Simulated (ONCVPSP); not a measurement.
# Cm (Z = 96) ONCV: all-electron and pseudo phase curves

ONCVPSP 4.0.1 input, shortened (lines: element, Z, core and valence counts, functional; n l f; lmax; l rc ep ncon nbas qcut; lloc lpopt rc5 dvloc0; l nproj debl; icmod fcfact rcfact), PBE, fully relativistic:

```
  Cm 96.00   13    5        4      upf
    1    0    2.00
    2    0    2.00
    2    1    6.00
    3    0    2.00
    3    1    6.00
    3    2   10.00
    4    0    2.00
    4    1    6.00
    4    2   10.00
    4    3   14.00
    5    0    2.00
    5    1    6.00
    5    2   10.00
    5    3    7.00
    6    0    2.00
    6    1    6.00
    6    2    1.00
    7    0    2.00
    3
    0    2.55    0.00    5    9    5.60
    1    2.65    0.00    3    7    5.90
    2    3.80    0.00    4    9    4.80
    3    1.30    0.00    4    8   10.80
    4    3    1.20    0.00
    0    2    1.70
    1    2    0.30
    2    2    4.00
    3    1    0.50
    3    5.75    1.65
```

Open shells are filled in proportion to 2j + 1.

In the p channel the program set the typed energies aside and used -0.851, 0.250 Ha (j = l + 1/2; the other j can differ).

The phase is arctan(r·R′/R) of the radial function R(r), unwrapped; energies in Ha, scanned from -4 to 5 Ha. A pole is an energy at which the radial function vanishes at the test radius. The pseudo phase is shifted by a multiple of π to meet the all-electron one at the reference energy, and phase errors are pseudo minus all-electron; the curves can meet again beyond the range given. Levels narrower than the energy grid can be missing from the lists of poles. Where the grid stepped over a known ghost or core level, its pole and its step of π were put in at the level’s energy.

Task: For each channel, where are the poles, and over which energies does the pseudopotential scatter like the atom?

Result:

```
channel  radius (bohr)  reference energy (Ha)  poles, all-electron           poles, pseudo  unbroken range about the reference energy with phases within 0.05 rad  phase error 1 Ha above the reference energy (rad)
      s           2.59                  -0.17          -1.99, 2.02      -1.99, -1.43, 2.02                                                            -1.4 to 3.8                                             +0.000
   p3/2           2.69                  -0.85          -0.63, 3.07       -0.63, 1.66, 3.16                                                              below 1.6                                             -0.000
   p1/2           2.69                  -1.29          -1.19, 2.38       -1.19, 2.21, 3.19                                                              below 2.5                                             -0.000
   d5/2           3.85                  -0.07     0.10, 1.66, 4.18  0.14, 1.85, 4.08, 4.70                                                            -0.1 to 0.1                                             +2.215
   d3/2           3.85                  -0.09     0.06, 1.58, 4.08  0.09, 2.08, 4.04, 4.64                                                            -0.1 to 0.1                                             +2.259
   f7/2           1.32                  -0.22                 1.73                    1.78                                                              below 4.6                                             +0.002
   f5/2           1.32                  -0.27                 1.59                    1.64                                                              below 4.3                                             +0.002
```

Note: ghosts flagged at negative energy: s at -38.8 eV; GHOST(+) flagged for p3/2 at 44.9 eV, d3/2 at 57.6 eV, p1/2 at 81.2 eV, d5/2 at 112.5 eV, d3/2 at 112.6 eV. A true bound ghost makes a file unfit for plane-wave use.

Phases in the d5/2 channel:

```json
{"E (Ha)": "-3.98", "all-electron": "1.469", "pseudo": "1.470"}
{"E (Ha)": "-3.50", "all-electron": "1.461", "pseudo": "1.462"}
{"E (Ha)": "-3.02", "all-electron": "1.452", "pseudo": "1.453"}
{"E (Ha)": "-2.54", "all-electron": "1.439", "pseudo": "1.441"}
{"E (Ha)": "-2.06", "all-electron": "1.422", "pseudo": "1.425"}
{"E (Ha)": "-1.58", "all-electron": "1.396", "pseudo": "1.402"}
{"E (Ha)": "-1.10", "all-electron": "1.351", "pseudo": "1.362"}
{"E (Ha)": "-0.62", "all-electron": "1.237", "pseudo": "1.264"}
{"E (Ha)": "-0.14", "all-electron": "-0.484", "pseudo": "-0.437"}
{"E (Ha)": "0.34", "all-electron": "-1.847", "pseudo": "-1.697"}
{"E (Ha)": "0.82", "all-electron": "-4.183", "pseudo": "-2.003"}
{"E (Ha)": "1.30", "all-electron": "-4.622", "pseudo": "-3.985"}
{"E (Ha)": "1.78", "all-electron": "-4.738", "pseudo": "-4.662"}
{"E (Ha)": "2.26", "all-electron": "-4.875", "pseudo": "-6.284"}
{"E (Ha)": "2.74", "all-electron": "-6.511", "pseudo": "-7.657"}
{"E (Ha)": "3.22", "all-electron": "-7.698", "pseudo": "-7.760"}
{"E (Ha)": "3.70", "all-electron": "-7.802", "pseudo": "-7.809"}
{"E (Ha)": "4.18", "all-electron": "-7.854", "pseudo": "-9.317"}
{"E (Ha)": "4.66", "all-electron": "-7.901", "pseudo": "-10.993"}
```

The ONCVPSP run behind this needed 9 s of wall time on one thread (processor not recorded).
